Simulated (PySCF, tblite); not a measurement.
Isomers of C5H7NOSi. Calculated harmonic vibrations of the isolated species, GFN2-xTB (tblite), most abundant isotopes, no scaling. Against measured fundamentals such values can be off by several per cent, at times by over 20. Modes of hydrogen on silicon can be 10 to 20 % off. One conformer each.

Electronic energies: PBE0/pcSseg-1 single points on the GFN2-xTB geometries (PySCF, gas phase).

```csv
SMILES,"electronic energy, lowest = 0 (kcal/mol)"
[SiH3]/C=C/c1ncco1,44.8
N#CC1=CC[SiH2]OC1,24.9
O=CNC1=C[SiH2]C=C1,34.5
C=CO[SiH2]/C=C/C#N,46.0
N#C[C@@H]1C=C[SiH2]OC1,28.8
[SiH3]Oc1cccnc1,13.4
C/C=C\[Si@@H](C#N)C=O,52.1
O[SiH2]c1ccncc1,0.0
```

Q: How do GFN2-xTB zero-point energies change the relative energies?

A: 
```csv
SMILES,ZPE (kcal/mol),of it from modes above 1550 cm⁻¹,electronic (kcal/mol),"with ZPE, lowest = 0 (kcal/mol)",lowest mode (cm⁻¹),rings
O[SiH2]c1ccncc1,66.3,31.5,0.0,0.0,12i,1
[SiH3]Oc1cccnc1,65.4,31.9,13.4,12.5,58,1
N#CC1=CC[SiH2]OC1,66.6,33.5,24.9,25.2,63,1
N#C[C@@H]1C=C[SiH2]OC1,66.7,33.5,28.8,29.2,50,1
O=CNC1=C[SiH2]C=C1,65.9,35.6,34.5,34.1,58,1
[SiH3]/C=C/c1ncco1,64.5,29.9,44.8,43.0,65,1
C=CO[SiH2]/C=C/C#N,64.2,36.6,46.0,43.9,34,0
C/C=C\[Si@@H](C#N)C=O,64.9,36.9,52.1,50.8,34,0
```

The zero-point energies span 2.5 kcal/mol, from `C=CO[SiH2]/C=C/C#N` to `N#C[C@@H]1C=C[SiH2]OC1`. Slightly imaginary modes are left out of the zero-point energy: `O[SiH2]c1ccncc1` 12.2i cm⁻¹. The order is unchanged.

Q: And how do the electronic energies of GFN2-xTB itself compare?

A: `O[SiH2]c1ccncc1` 13.5; `[SiH3]Oc1cccnc1` 0.0; `N#CC1=CC[SiH2]OC1` 36.8; `N#C[C@@H]1C=C[SiH2]OC1` 42.4; `O=CNC1=C[SiH2]C=C1` 65.7; `[SiH3]/C=C/c1ncco1` 49.3; `C=CO[SiH2]/C=C/C#N` 65.4; `C/C=C\[Si@@H](C#N)C=O` 114.0 kcal/mol, lowest = 0. Against the energies above, taken from the same isomer `O[SiH2]c1ccncc1`, the largest difference is 48.4 kcal/mol.

Q: What do entropy and thermal enthalpy add at 298.15 K and 1 bar (rigid rotor, harmonic oscillator, one conformer each)?

A: 
| SMILES | point group | symmetry number | S (cal/(mol K)) | H − H(0) (kcal/mol) | ZPE + H − H(0) − TS (kcal/mol) |
| --- | --- | --- | --- | --- | --- |
| [SiH3]Oc1cccnc1 | Cs | 1 | 88.8 | 5.66 | 44.6 |
| N#CC1=CC[SiH2]OC1 | C1 | 1 | 91.2 | 5.97 | 45.3 |
| N#C[C@@H]1C=C[SiH2]OC1 | C1 | 1 | 89.5 | 5.82 | 45.8 |
| O=CNC1=C[SiH2]C=C1 | Cs | 1 | 89.6 | 5.87 | 45.0 |
| [SiH3]/C=C/c1ncco1 | Cs | 1 | 92.1 | 6.01 | 43.1 |
| C=CO[SiH2]/C=C/C#N | Cs | 1 | 102.7 | 7.09 | 40.7 |
| C/C=C\[Si@@H](C#N)C=O | C1 | 1 | 104.5 | 7.37 | 41.1 |

Not tabulated: `O[SiH2]c1ccncc1` (lowest mode only 12i cm⁻¹).

Wall time of the runs with 15 atoms in the input: PBE0/pcSseg-1 NMR shielding in PySCF (8 runs), 21 s to 1.8 min each. They ran on one thread of various AMD EPYC, Arm Neoverse and Intel Xeon processors. Each time covers all that its run computed. The hosts were shared with other jobs.
